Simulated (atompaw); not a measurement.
# LDA (PW92) PAW (atompaw) dataset for phosphorus, scalar-relativistic all-electron reference.

The input file (atompaw 4.2.0.5):

```
P 15
LDA-PW scalarrelativistic loggrid 1500 logderivrange -4 5 226
3 3 0 0 0 0
3 1 2
0 0 0
c
c
v
c
v
1
1.60 1.20 1.15 1.30
y
-0.55
n
y
3.85
n
custom rrkj gramschmidtortho sinc
2 1 troulliermartins
1.60
1.60
1.60
1.60
PWSCFOUT
UPFDX 0.0125d0 UPFXMIN -7.d0 UPFZMESH 15.d0
END
```

Command:

```bash
atompaw < P.input > P.log
```

The program printed (summary file):

```
Completed calculations for P (AE)

 Exchange-correlation type: LDA, Perdew-Wang correlation

 Radial integration grid is logarithmic
 r0 =   5.3031253E-04 h =   7.9546880E-03   n =      1500 rmax =   8.0000000E+01

 Scalar relativistic calculation

 AEatom converged in  20 iterations
   nz     =  15.00
   delta  =       6.678497836953E-17

 All Electron Orbital energies:
  n  l      occupancy      energy
  1  0      2.0000000E+00 -1.5338505E+02
  2  0      2.0000000E+00 -1.3506908E+01
  3  0      2.0000000E+00 -1.7140556E+00
  2  1      6.0000000E+00 -9.9343757E+00
  3  1      2.0000000E+00 -1.0510754E+00

 Total energy
   Total                    :     -680.85569861771978

 ---
 Completed calculations for P (SC)

 Exchange-correlation type: LDA, Perdew-Wang correlation

 Radial integration grid is logarithmic
 r0 =   5.3031253E-04 h =   7.9546880E-03   n =      1500 rmax =   8.0000000E+01

 Scalar relativistic calculation

 SCatom converged in   2 iterations
   nz     =  15.00
   delta  =       3.074957717114E-17

 Valence Electron Orbital energies:
  n  l      occupancy      energy
   3  0      2.0000000E+00 -1.7140556E+00
   3  1      2.0000000E+00 -1.0510754E+00

 Total energy
   Total                    :     -680.85569861490740
   Valence                  :      -52.11455104244094

 PAW parameters:
       lmax =            1
         rc =    1.6095458087946815
        irc =         1009
   rc_shape =    1.2086137106351933
    rc_vloc =    1.1522590779859019
    rc_core =    1.3087263858286604
   Vloc: Norm-conserving Troullier-Martins with l= 2;e=   1.0000E+00
   Projector type: RRKJ pseudization + Gram-Schmidt ortho.
   Sinc^2 compensation charge shape zeroed at   1.2086E+00

 Number of basis functions     4
 No.   n  nodes  l      Energy         Cp coeff         Occ
  1    3    2    0   -0.1714056E+01  0.1000000E+01  0.2000000E+01
  2  999    3    0   -0.5500000E+00  0.2557231E-02  0.0000000E+00
  3    3    1    1   -0.1051075E+01  0.1000000E+01  0.2000000E+01
  4  999    2    1    0.3850000E+01  0.7238916E-01  0.0000000E+00

 Eigenvalues of overlap operator (in the basis of projectors):
    1        5.25469087E-03
    2        1.90278534E-01
    3        1.83022234E+00
    4        6.86435145E+00

 Orbital leakage outside PAW augmentation regions
   orb  is_core?  %out_of_sphere
   1 0    T           0.00
   2 0    T           0.07
   3 0    F          58.13
   2 1    T           0.14
   3 1    F          70.93

 Summary of PAW energies
   Total valence energy     :    -52.11456852779503
   Smooth energy            :     22.83068674616160
   One center               :    -74.94525527395663
   Smooth kinetic           :      4.09089419249724
   Vloc energy              :     -1.23634756177847
   Smooth exch-corr         :     -3.57282200909269
   One-center xc            :    -39.54993304547276
```

The run took about 0.65 s on one core of a shared server CPU.
